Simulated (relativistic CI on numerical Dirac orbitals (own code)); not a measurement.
# Energy levels of Cf¹⁹⁺

Computed by Dirac-Coulomb-Breit CI, orbitals from a KLI potential per configuration, a model potential for QED, unscaled Slater integrals (own radial code, finite nucleus).

Configurations in the expansion (outside the closed core [Kr] 4d10 4f14 5s2): 5p6 5d10 6s, 5p6 5d10 5f, 5p6 5d10 6p, 5p6 5d10 6d, 5p6 5d9 6s 5f, 5p6 5d10 6f, 5p6 5d9 6s2, 5p6 5d10 6g, 5p6 5d10 5g, 5p6 5d10 7s, 5p6 5d9 6s 5g, 5p6 5d9 6s 6p, 5p5 5d10 6s 5f, 5p6 5d10 7p, 5p6 5d10 7d, 5p6 5d9 6s 6d, 5p6 5d10 8s, 5p6 5d10 8p, 5p5 5d10 6s 5g. Double excitations out of closed p, d and f shells are left out; levels of such configurations are missing from the list, as are those of other unlisted configurations, and high levels can miss mixing partners.

The lowest level is 5p6 5d10 6s 2S_1/2, with 100 % of that term; Hund's rules for 5p6 5d10 6s give 2S with J = 1/2, in agreement.

```
No.  Configuration  Term     J  E (cm⁻¹)    %  Landé g           jj configuration (%)
  1    5p6 5d10 6s    2S   1/2         0  100    2.001                       6s (100)
  2    5p6 5d10 5f   2F°   5/2    164170  100    0.855                    5f5/2 (100)
  3    5p6 5d10 5f   2F°   7/2    185479  100    1.142                    5f7/2 (100)
  4    5p6 5d10 6p   2P°   1/2    247378   99    0.664                     6p1/2 (99)
  5    5p6 5d10 6p   2P°   3/2    480870   99    1.333                     6p3/2 (99)
  6    5p6 5d10 6d    2D   3/2    865514  100    0.799                    6d3/2 (100)
  7    5p6 5d10 6d    2D   5/2    904942   98    1.200                     6d5/2 (98)
  8    5p6 5d9 6s2    2D   5/2    959020   98    1.198                   5d5/2^5 (98)
  9  5p6 5d9 6s 5f   4P°   1/2   1052704   93    2.507          5d5/2^5 6s 5f5/2 (97)
 10  5p6 5d9 6s 5f   4P°   3/2   1064519   78    1.608          5d5/2^5 6s 5f5/2 (84)
 11    5p6 5d9 6s2    2D   3/2   1073884  100    0.797          5d3/2^3 5d5/2^6 (100)
 12  5p6 5d9 6s 5f   2P°   1/2   1077691   78    0.561          5d5/2^5 6s 5f5/2 (93)
 13  5p6 5d9 6s 5f   4P°   5/2   1084532   43    1.421          5d5/2^5 6s 5f5/2 (69)
 14  5p6 5d9 6s 5f   4H°  11/2   1087199   63    1.123          5d5/2^5 6s 5f5/2 (90)
 15  5p6 5d9 6s 5f   2H°   9/2   1090658   48    0.952          5d5/2^5 6s 5f5/2 (99)
 16  5p6 5d9 6s 5f   4H°  13/2   1095146  100    1.229         5d5/2^5 6s 5f7/2 (100)
 17  5p6 5d9 6s 5f   2P°   3/2   1095818   27    0.943          5d5/2^5 6s 5f5/2 (92)
 18  5p6 5d9 6s 5f   4F°   7/2   1099507   52    1.226          5d5/2^5 6s 5f5/2 (86)
 19  5p6 5d9 6s 5f   4F°   5/2   1104428   42    1.121          5d5/2^5 6s 5f5/2 (56)
 20  5p6 5d9 6s 5f   4G°   9/2   1107477   39    1.171          5d5/2^5 6s 5f5/2 (85)
 21  5p6 5d9 6s 5f   2G°   7/2   1111363   43    0.926          5d5/2^5 6s 5f5/2 (90)
 22  5p6 5d9 6s 5f   2D°   3/2   1111698   50    0.889          5d5/2^5 6s 5f7/2 (92)
 23  5p6 5d9 6s 5f   2H°  11/2   1113220   89    1.094          5d5/2^5 6s 5f7/2 (91)
 24  5p6 5d9 6s 5f   2D°   5/2   1115688   43    1.016          5d5/2^5 6s 5f5/2 (67)
 25  5p6 5d9 6s 5f   4F°   9/2   1123059   49    1.204          5d5/2^5 6s 5f7/2 (89)
 26  5p6 5d9 6s 5f   4G°  11/2   1129502   80    1.236         5d5/2^5 6s 5f7/2 (100)
 27  5p6 5d9 6s 5f   2F°   7/2   1133246   52    1.105          5d5/2^5 6s 5f7/2 (98)
 28  5p6 5d9 6s 5f   2F°   7/2   1140812   53    1.179          5d5/2^5 6s 5f7/2 (77)
 29  5p6 5d9 6s 5f   2G°   9/2   1143361   64    1.075          5d5/2^5 6s 5f7/2 (95)
 30  5p6 5d9 6s 5f   2F°   5/2   1144912   40    0.986          5d5/2^5 6s 5f7/2 (92)
 31  5p6 5d9 6s 5f   4D°   1/2   1154725   75    0.272          5d5/2^5 6s 5f7/2 (49)
 32  5p6 5d9 6s 5f   4D°   3/2   1160468   44    1.123          5d5/2^5 6s 5f7/2 (43)
 33  5p6 5d9 6s 6p   4P°   5/2   1170449   37    1.332          5d5/2^5 6s 6p1/2 (98)
 34  5p6 5d9 6s 6p   4F°   7/2   1193812   41    1.246          5d5/2^5 6s 6p1/2 (97)
 35  5p6 5d9 6s 6p   2F°   5/2   1195255   42    1.106          5d5/2^5 6s 6p1/2 (94)
 36  5p6 5d9 6s 5f   4H°   7/2   1196800   74    0.729  5d3/2^3 5d5/2^6 6s 5f5/2 (95)
 37    5p6 5d10 5g    2G   9/2   1198619  100    1.111                    5g9/2 (100)
 38    5p6 5d10 5g    2G   7/2   1199148  100    0.888                    5g7/2 (100)
 39  5p6 5d9 6s 6p   2P°   3/2   1199270   30    1.137          5d5/2^5 6s 6p1/2 (91)
 40  5p6 5d9 6s 5f   2H°   9/2   1205143   41    0.975  5d3/2^3 5d5/2^6 6s 5f5/2 (92)
 41  5p6 5d9 6s 5f   2D°   5/2   1207573   47    1.306  5d3/2^3 5d5/2^6 6s 5f7/2 (48)
 42  5p6 5d9 6s 5f   2D°   3/2   1208672   44    0.725  5d3/2^3 5d5/2^6 6s 5f5/2 (88)
 43  5p6 5d9 6s 5f   4F°   5/2   1219247   34    1.137  5d3/2^3 5d5/2^6 6s 5f7/2 (50)
 44  5p6 5d9 6s 5f   2D°   3/2   1225129   35    0.998  5d3/2^3 5d5/2^6 6s 5f7/2 (89)
 45    5p6 5d10 7s    2S   1/2   1225442  100    2.001                       7s (100)
```

Energies count from the lowest computed level; ° marks odd parity. Filled j subshells are mostly left out of the jj labels.

The mean weight of the leading LS term, summed over parents, in these 45 levels is 66 %, and that of the leading jj configuration (from the same eigenvectors) 88 %, so jj coupling describes them better and the LS labels are nominal.

At this charge transitions that keep the count of f electrons are usually good to a few per cent. Levels that differ in their count of f electrons can be misplaced by several ten thousand cm⁻¹, since the correlation energy of f electrons is missing or only estimated; rates across such gaps can be off by orders of magnitude.

LS names give the leading component of a level, which can be under half, so a name can repeat, a term be missing and a line seem to break the LS rules.

Cost: the calculation behind this needed 2.7 s (wall time) on one thread of Intel Xeon Platinum 8375C (Ice Lake). The host was shared with other jobs, which can slow a run.
